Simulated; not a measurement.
Pb13+, configuration [Kr] 4d10 4f14 5s1.5 5p6 5d1 5f0.5 (fractional occupations, a model configuration). Calculated with a radial shooting solver on a logarithmic mesh with Libxc functionals: non-relativistic Kohn-Sham, SOGGA, spin-polarised, spherical densities, point nucleus; open shells are filled with parallel spins first (spin-orbit coupling, left out, can overturn this in heavy ions); relativity is left out, which matters for an element this heavy.

X-ray form factor f0, the Fourier transform of the density (f0(0) = 69):

sin(theta)/lambda (1/angstrom)  f0 (electrons)
0.05                                    68.691
0.1                                     67.782
0.15                                    66.330
0.2                                     64.419
0.25                                    62.153
0.3                                     59.640
0.4                                     54.273
0.5                                     48.972
0.6                                     44.099
0.8                                     35.960
1                                       29.593
1.25                                    23.507
1.5                                     19.247
2                                       14.605

Cost: the calculation behind this took 0.22 s (wall time) on one thread (processor not recorded).
